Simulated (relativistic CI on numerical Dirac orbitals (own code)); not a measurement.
One change at a time: At⁶⁸⁺

Base calculation: Dirac-Coulomb-Breit CI, KLI orbitals optimised for each configuration, model QED, unscaled Slater integrals.

Configuration list (outside the closed core [Ne]): 3s2 3p5, 3s2 3p4 3d, 3s 3p6, 3s 3p5 3d, 3s 3p4 3d2, 3p6 3d, 3s2 3p3 3d 4p, 3s2 3p4 4s, 3s 3p4 3d 4s, 3p6 4s, 3s2 3p4 4p, 3p6 4p, 3s2 3p3 3d2, 3s2 3p2 3d3, 3s 3p3 3d3, 3s2 3p2 3d2 4s, 3s2 3p2 3d2 4p. Double excitations out of closed p, d and f shells are left out; levels of such configurations are missing from the list, as are those of other unlisted configurations, and high levels can miss mixing partners.

The lowest level and the first level of each name with at least 55 % of one term (blank where a level has no safe partner in the second run):

```json
{"Level": "3s2 3p5 2P°_3/2", "Base (eV)": "0.00", "Shift (eV)": "0.00"}
{"Level": "3s2 3p4 3d 2D_3/2", "Base (eV)": "317.56", "Shift (eV)": "-0.23"}
{"Level": "3s2 3p4 3d 4F_9/2", "Base (eV)": "436.97", "Shift (eV)": "-0.24"}
{"Level": "3s2 3p4 3d 2P_1/2", "Base (eV)": "447.14", "Shift (eV)": "-0.24"}
{"Level": "3s2 3p4 3d 2D_5/2", "Base (eV)": "472.22", "Shift (eV)": "-0.24"}
{"Level": "3s2 3p5 2P°_1/2", "Base (eV)": "684.74", "Shift (eV)": "+0.02"}
{"Level": "3s 3p6 2S_1/2", "Base (eV)": "925.05", "Shift (eV)": "+0.06"}
{"Level": "3s2 3p4 3d 4D_1/2", "Base (eV)": "953.78", "Shift (eV)": "-0.21"}
{"Level": "3s2 3p4 3d 2G_7/2", "Base (eV)": "975.70", "Shift (eV)": "-0.23"}
{"Level": "3s2 3p4 3d 2G_9/2", "Base (eV)": "1125.59", "Shift (eV)": "-0.24"}
```

At this charge energies of transitions that change n are usually good to better than 1 %, and those within a shell (Δn = 0) to a few per cent.

(1) One thing was changed in a second run, which moved the levels as shown. Which?
A. QED terms removed
B. configuration mixing switched off
C. one mean potential for all configurations
D. Breit term removed

Answers

(1) C. One mean potential for all configurations. One potential for all configurations removes the relaxation of the orbitals, which moves whole configurations and changes the integrals a little.

LS names give the leading component of a level, which can be under half, so a name can repeat, a term be missing and a line seem to break the LS rules.

Timing: of two timed runs behind this, the shorter took 2 s of wall time and the longer 2.3 s, on one thread of Arm Neoverse N1. The hosts were shared, so the times are rough.
